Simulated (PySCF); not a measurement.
C2H2O, SMILES C1OC=1. Heavy atoms are numbered as in [CH:1]1=[CH:2][O:3]1. Hydrogens are named by the atom that carries them.

Geometry optimised at PBE0-D3(BJ)/def2-TZVP.

Computed with B3LYP/def2-TZVPD run with PySCF.

Mulliken values depend strongly on the basis, most of all with diffuse functions as here. ESP charges are fitted to the potential on shells at 1.4 to 2.0 van der Waals radii. Atomic charges (e), one atom of each kind:

```
atom     meta-Löwdin  Mulliken    IAO  ESP fit
-------  -----------  --------  -----  -------
C1 (CH)         0.05     -0.06   0.04      [?]
O3             -0.44     -0.42  -0.48      [?]
H on C1         0.17      0.27   0.20      [?]
```

Problem. Complete the blanks. (Estimate from the structure and the level; the computed values follow.)

Solution. 
- C1 (CH), ESP fit: -0.15
- O3, ESP fit: -0.24
- H on C1, ESP fit: 0.27
